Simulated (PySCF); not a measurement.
These are B3LYP-D3(BJ)/def2-TZVP // TPSS-D3(BJ)/def2-SVP (PySCF) values and carry that method's errors. Isolated molecules, 0 K electronic values unless said otherwise. B3LYP has the VWN-RPA correlation part, as in Gaussian. 

Reference species: [Pt(CO)4] (neutral, multiplicity 1).

HOMO–LUMO gap: 6.16 eV
LUMO: -1.41 eV

Changed species: [Pt(CO)3(C2H4)] (L = C2H4; the reference has L = CO).

Q: What does the change do to the HOMO–LUMO gap and LUMO?

A: the HOMO–LUMO gap decreases by 1.00 eV, to 5.16 eV; the LUMO falls by 0.33 eV, to -1.74 eV.
